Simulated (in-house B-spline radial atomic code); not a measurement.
Orbital energies and mean radii along the 88-electron series, configuration 1s2 2s2 2p6 3s2 3p6 3d10 4s2 4p6 4d10 4f14 5s2 5p6 5d10 5f5/2(2) 6s2 6p6. The effective charge is n√(-2ε), a non-relativistic measure. Computed with a B-spline radial code for spherical atoms: Dirac-Hartree-Fock, jj configuration that fills j = l - 1/2 first, finite nuclei.

| ion | Z | energy of 6p1/2 (Eh) | mean radius of 6p1/2 (bohr) | energy of 5d5/2 (Eh) | mean radius of 5d5/2 (bohr) | energy of 5p3/2 (Eh) | mean radius of 5p3/2 (bohr) | energy of 5p1/2 (Eh) | mean radius of 5p1/2 (bohr) | effective charge of 6p1/2 |
| --- | --- | --- | --- | --- | --- | --- | --- | --- | --- | --- |
| Pa3+ | 91 | -2.0881 | 1.6843 | -4.5812 | 0.92002 | -8.5114 | 0.79114 | -10.416 | 0.7169 | 12.261 |
| U4+ | 92 | -2.6517 | 1.6003 | -5.3908 | 0.89274 | -9.4818 | 0.77288 | -11.548 | 0.69926 | 13.818 |
| Np5+ | 93 | -3.2654 | 1.525 | -6.2646 | 0.86694 | -10.52 | 0.75534 | -12.758 | 0.68228 | 15.333 |

Cost: 3 timed runs behind this took 1.3 to 1.4 s of wall time each, on one thread (processor not recorded).
